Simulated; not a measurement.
Species: Np. Configuration: [Rn] 5f4 6d1 7s2. Calculated with a radial shooting solver on a logarithmic mesh with Libxc functionals: scalar-relativistic Kohn-Sham, BLYP, spin-polarised, spherical densities, finite nucleus; open shells are filled with parallel spins first (spin-orbit coupling, left out, can overturn this in heavy ions); Fermi nuclear charge, rms radius 5.7436 fm.

Normalised radial functions P(r) = r R(r), r in bohr:

r	6s down	6p down
0.001949	0.1004	0.0064
0.00315	0.1225	0.0135
0.005091	0.1326	0.0280
0.008294	0.1098	0.0559
0.0134	0.0298	0.1002
0.02166	-0.1051	0.1502
0.03501	-0.1983	0.1517
0.05703	-0.0556	0.0127
0.09216	0.2494	-0.2017
0.1489	0.0831	-0.0958
0.2426	-0.3872	0.3001
0.3921	0.2107	-0.0346
0.6337	0.4170	-0.4518
1.024	-0.7611	0.3662
1.668	-0.8396	0.8767
2.696	-0.2073	0.4193
4.357	-0.0119	0.0652
7.098	-0.0001	0.0022
11.47	0.0000	0.0000

6s down: eigenvalue -48.194 eV, 5 radial nodes at r = 0.0151, 0.0622, 0.160, 0.352, 0.762 bohr, <r> = 1.44 bohr, 90 % of the charge inside 2.05 bohr. 6p down: eigenvalue -22.583 eV, 4 radial nodes at r = 0.0586, 0.167, 0.383, 0.867 bohr, <r> = 1.80 bohr, 90 % of the charge inside 2.60 bohr.

Cost: the calculation behind this took 0.47 s on one thread (processor not recorded).
